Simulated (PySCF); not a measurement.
Does the structure fit the spectrum?

A compound C₆H₁₁NOSi gives the data below (simulated from a calculation) and was assigned the structure `C[SiH2]OC/C=C/CC#N`.

¹³C{¹H} NMR (computed): δ 177.6 (C), 168.8 (CH), 149.7 (CH2), 141.0 (CH), -0.6 (CH3, 2C).

¹H NMR (300 MHz, computed): δ 7.71 (d, 1H), 7.43 (d, 1H), 7.38 (m, 1H), 6.61 (d, 1H), 5.02 (m, 1H), 0.19 (d, 6H).

PySCF 2.14.0 with density-fitted response routines calculation with GFN2-xTB structure and NMR shieldings at PBE0/pcSseg-1/GIAO; equivalent nuclei averaged, single conformer, relativity neglected, no solvent.

Shifts are taken against calculated references (same method and geometry level): ¹H and ¹³C against TMS.

**Question.** Compare with the shifts computed for the proposed structure, pairing carbons in order of shift.

**Answer.** Atom-mapped SMILES (the numbers label the heavy atoms): `[CH3:1][SiH2:2][O:3][CH2:4]/[CH:5]=[CH:6]/[CH2:7][C:8]#[N:9]`; H(Xn) means a hydrogen on atom n.

```
atom  computed for proposal  given list  difference
  C5                  144.5       177.6       -33.1
  C6                  129.3       168.8       -39.5
  C8                  121.4       149.7       -28.3
  C4                   69.6       141.0       -71.4
  C7                   22.9        -0.6       +23.5
  C1                   -2.7        -0.6        -2.1
```

The rms difference is 38.9 ppm and the largest -71.4 ppm at C4 (allylic sp3 CH2 bonded to O). The proposal also would give 6 carbon signals, not 5. The carbon types in order of shift don't match either: CH, CH, C, CH2, CH2, CH3 for the proposal against C, CH, CH2, CH, CH3, CH3 in the data. The proposal doesn't fit.

**Question.** Which isomer fits?

**Answer.** SMILES C=NC(=O)/C=C\[SiH](C)C.

1. Carbon types of the structure: 1 × C, 2 × CH, 1 × CH2, 2 × CH3, leaving 1 H on heteroatoms.
2. δC 177.6: amide carbonyl carbon; it is a carbonyl in resonance with an O or N lone pair, the region of acids, esters and amides.
3. δC 168.8: β carbon of a C=C–C=O unit; conjugation with the carbonyl draws π density from the β position.
4. δC 149.7: C=N carbon.
5. δC 141.0: α carbon of a C=C–C=O unit; an sp2 carbon of a C=C bond.

Other isomers checked: CC(C)O[SiH2]/C=C/C#N (rms 39.9 ppm); CC/C=C/CO[SiH2]C#N (rms 41.3 ppm).

This is the structure that produced the data.

Shifts are as computed. Against solution values, carbons near 30 ppm lie about +3 ppm off and those near 130 ppm about +5 ppm. Of 1211 compounds with measured shifts, 218 miss one by over three times the rms of a fit or turn the order of signals round; such compounds aren't used in these exercises. No couplings were computed; multiplicities are counted from neighbouring protons, with m where these are inequivalent, close in shift, in a saturated or five-membered ring or joined by F or P, and br s for small geminal =CH2 splittings.

Cost: 4 timed runs behind this (PBE0/pcSseg-1 NMR shielding; inputs of 20 atoms) took 23 s to 1.8 min of wall time each, on one thread of various AMD EPYC, Arm Neoverse and Intel Xeon processors. The hosts were shared with other jobs, which can slow a run.
